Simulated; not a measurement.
Basis-set extrapolation for CH$_{9}$BSi$_{3}$, SMILES `[SiH3]B1C[SiH]1[SiH3]` (PBE0-D4/def2-TZVP geometry, frozen core, the Gaussian-basis code of the program). Multiplicity 1, RHF reference.

```json
{"": "HF", "def2-TZVPP": "-934.558046", "def2-QZVPP": "-934.587308"}
{"": "MP2 correlation", "def2-TZVPP": "-0.646705", "def2-QZVPP": "-0.690096"}
{"": "CCSD(T) correlation", "def2-TZVPP": "-0.754569", "def2-QZVPP": "not run"}
```

Energies in hartree. Use E(X) = E(∞) + A·exp(−7.88·√X) for Hartree–Fock and E(X) = E(∞) + B·X^(−2.97) for correlation, with X = 3 and 4, and add CCSD(T) minus MP2 of the smaller set to the MP2 limit.

Question: What is the CCSD(T) energy at the basis-set limit?

Answer: HF limit: -934.587308 + (-0.029262) × 0.13774 = -934.59134. MP2 limit: -0.690096 + (-0.043391) × 0.74074 = -0.72224. Higher-order term: -0.754569 − (-0.646705) = -0.10786. Total: -935.42144 hartree, 285.7 kJ/mol below CCSD(T)/def2-TZVPP.

Wall times of runs on this molecule (14 atoms): PBE0-D4/def2-TZVPP single point, 4.1 s; MP2/def2-QZVPP single point, 30 s; PBE0-D4/def2-TZVP relaxation, 47 s; CCSD(T)/def2-TZVPP single point, 13 min. They ran on 4 threads of Arm Neoverse V2. The hosts were shared with other jobs. The program was a development build.
